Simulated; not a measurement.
Ionisation ladder of technetium, from Tc22+ to Tc42+. Each ion is in the ground configuration listed by NIST, and IE = E(next ion) - E(this ion), with E = 0 for the bare nucleus. Method: Dirac Kohn-Sham, PBE, spin-unpolarised, spherical densities, point nucleus; open shells are shared between the two j in proportion to 2j + 1; computed with a radial shooting solver on a logarithmic mesh with Libxc functionals.

species  configuration  E (hartree)  IE, Delta-SCF (eV)  -e(HOMO) (eV)   HOMO  IE, NIST (eV)       kind  error (eV)
Tc22+         [Ar] 3d3  -4004.45170              1029.0         994.13  3d5/2           1032     theory        -3.0
Tc23+         [Ar] 3d2  -3966.63747              1095.4         1059.8  3d5/2           1102     theory        -6.6
Tc24+         [Ar] 3d1  -3926.38071              1163.3         1126.9  3d5/2           1166     theory        -2.7
Tc25+             [Ar]  -3883.62883              1366.0         1326.0  3p3/2           1354  semi-emp.       +12.0
Tc26+     [Ne] 3s2 3p5  -3833.42929              1428.8         1388.2  3p3/2           1412  semi-emp.       +17.2
Tc27+     [Ne] 3s2 3p4  -3780.92314              1492.2         1451.1  3p3/2           1480  semi-emp.       +12.7
Tc28+     [Ne] 3s2 3p3  -3726.08671              1556.1         1514.6  3p3/2           1559  semi-emp.        -2.9
Tc29+     [Ne] 3s2 3p2  -3668.89935              1620.6         1578.6  3p3/2           1638  semi-emp.       -17.4
Tc30+     [Ne] 3s2 3p1  -3609.34467              1685.3         1643.0  3p3/2           1689  semi-emp.        -3.7
Tc31+         [Ne] 3s2  -3547.41231              1840.8         1809.8  3s1/2           1838  semi-emp.        +2.8
Tc32+         [Ne] 3s1  -3479.76430              1903.0         1871.7  3s1/2         1900.3  semi-emp.        +2.7
Tc33+             [Ne]  -3409.83205              4549.1         4417.2  2p3/2           4505  semi-emp.       +44.1
Tc34+     [He] 2s2 2p5  -3242.65657              4732.0         4597.9  2p3/2           4681  semi-emp.       +51.0
Tc35+     [He] 2s2 2p4  -3068.75971              4917.0         4780.9  2p3/2           4874  semi-emp.       +43.0
Tc36+     [He] 2s2 2p3  -2888.06184              5104.0         4966.0  2p3/2           5060  semi-emp.       +44.0
Tc37+     [He] 2s2 2p2  -2700.49318              5292.5         5152.7  2p3/2           5361  semi-emp.       -68.5
Tc38+     [He] 2s2 2p1  -2505.99829              5481.9         5340.7  2p3/2           5570  semi-emp.       -88.1
Tc39+         [He] 2s2  -2304.54292              5853.2         5774.0  2s1/2           5838  semi-emp.       +15.2
Tc40+         [He] 2s1  -2089.44309              6007.1         5931.5  2s1/2         6008.4     theory        -1.3
Tc41+             [He]  -1868.68561               25110          24773  1s1/2        25004.5     theory      +105.5
Tc42+              1s1   -945.91019               25740          25442  1s1/2        25787.0     theory       -47.5

Reference values: NIST Atomic Spectra Database (exp. = measured, semi-emp. = semi-empirical, theory = theoretical value adopted there). Errors are taken from the NIST values before rounding. The ionisation energy per charge of the ion left behind rises most, in proportion, at Tc41+ ([He]), from 146.52 to 597.86 eV. Against the entries that are not theoretical the mean signed error is +0.2 % and the largest -1.6 %. Spin polarisation and multiplet splitting are left out, so open shells lie too high by an amount that depends on their filling. Sharing an open shell by 2j + 1 raises it above the true ground level by a part of the spin-orbit splitting, which enters the differences from NIST. Nuclear size, the Breit interaction and QED, all absent here, shift the 1s and 2s values of heavy ions.

Beside tabulated values, note that spin-unpolarised runs miss the spin-polarisation part of the exchange energy of open shells.

Time and hardware: 21 timed runs behind this needed 0.01 to 0.09 s of wall time each (median 0.05 s), on one thread (processor not recorded).
